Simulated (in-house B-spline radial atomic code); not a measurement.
Spin-orbit splittings of orbital energies (j = l + 1/2 less j = l - 1/2) and ratios of mean radii (lower j over upper j) along the 52-electron series, configuration [Kr] 4d10 4f6. Computed with an all-electron radial atomic-structure program (B-spline basis): Dirac-Hartree-Fock, average of the configuration, finite nuclei.

For ions that NIST doesn't list, the configuration is carried over from the isoelectronic series.

```tsv
ion	Z	splitting of 3d (eV)	radius ratio of 3d	splitting of 4p (eV)	radius ratio of 4p	splitting of 3p (eV)	radius ratio of 3p
Cn60+	112	456.71	0.94292	841.68	0.85683	2675.09	0.80965
Fl62+	114	495.95	0.94074	940.67	0.84944	2974.75	0.7998
Mc63+	115	516.52	0.93964	994.36	0.84558	3137.15	0.79466
Lv64+	116	537.75	0.93852	1051.03	0.8416	3308.48	0.78939
Ts65+	117	559.63	0.93739	1110.93	0.83751	3489.53	0.78396
Og66+	118	582.2	0.93624	1174.25	0.83328	3680.85	0.77838
```

(1) With what power of Z does the column «splitting of 3p (eV)» change over this range?

## Answers

(1) A fit of the logarithm of its size against log Z from Z = 112 to 118 has slope 6.12. An unscreened hydrogenic electron would give 4 at low Z; screening makes the apparent power larger near the neutral end, and relativity raises it again at high Z.

Timing: 6 timed runs behind this needed 0.51 to 0.87 s of wall time each (median 0.82 s), on one thread (processor not recorded).
